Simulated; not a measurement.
`C[SiH2][SiH](C)F` + HCl → `C[SiH2]Cl` + `C[SiH2]F` at 500 K and 1 bar (cleavage of the Si–Si bond).

Calculated with an electronic-structure code (gas phase, PBE0-D4/def2-TZVP geometries, no zero-point term in ΔE). CCSD(T)/CBS is the MP2 limit (def2-TZVPP, def2-QZVPP) plus CCSD(T) − MP2 in def2-TZVPP, frozen cores. This one scheme is used for every species. Each species was taken in one conformer, which may not be the lowest.

```csv
species,CCSD(T)/CBS energy (Eh),H − E (kJ/mol),S (J/(mol·K))
`C[SiH2][SiH](C)F`,-759.55623,328.2,473.6
HCl,-460.38127,32.5,201.9
`C[SiH2]Cl`,-789.97638,179.0,344.9
`C[SiH2]F`,-430.00374,180.6,331.4
```

H − E and S are ideal-gas, rigid-rotor, harmonic terms from PBE0-D4/def2-TZVP, for one conformer and one mirror image of each species. 1 Eh = 2625.50 kJ/mol, R = 8.31446 J/(mol·K).

**Question.** By hand: ΔE, ΔH, ΔS and ΔG.

**Answer.** ΔE = (-789.97638) + (-430.00374) − (-759.55623) − (-460.38127) = -0.04262 Eh = -111.9 kJ/mol. Δ(H − E) = 179.0 + 180.6 − 328.2 − 32.5 = -1.1, so ΔH = -113.0 kJ/mol. ΔS = 344.9 + 331.4 − 473.6 − 201.9 = 0.8 J/(mol·K). ΔG = -113.0 − 500 × (0.8)/1000 = -113.4 kJ/mol.

**Question.** By hand: the equilibrium constant, and the temperature at which ΔG would vanish if ΔH and ΔS stayed fixed.

**Answer.** log₁₀ K = −ΔG/(RT ln 10) = 11.8. ΔH and −TΔS have one sign here, so there is no such temperature.

The number of gas molecules stays the same, so ΔS is small and ΔH decides. A doubt of 5 kJ/mol in ΔE shifts log₁₀ K by 0.5 here. Other conformers and mirror images would add mixing entropy, several J/(mol·K) or more a flexible species. Modes under 60 cm⁻¹, often nearly free rotors, make the harmonic entropy too high. These are equilibria of isolated gas molecules and say nothing of rates. Largest T1 diagnostic: 0.011 (customary marks: 0.02 for closed shells, 0.045 for open ones).

ΔS is within the doubt of such terms, so its sign, and with it that verdict, could turn.

Wall-clock times of runs on species here (2 to 14 atoms): CCSD(T)/def2-QZVPP single point, 0.95 s on 2 threads; PBE0-D4/def2-TZVP relaxation (4 runs), 0.65 to 17 s each on 2 to 4 threads; MP2/def2-QZVPP single point (3 runs), 11 to 19 s each on 2 to 4 threads; PBE0-D4/def2-TZVP vibrational analysis (4 runs), 1.5 s to 1.8 min each on 2 to 4 threads. They ran on AMD EPYC 7R13 or AMD EPYC 9R45 (where recorded). Some hosts were shared, and the program was a development build.
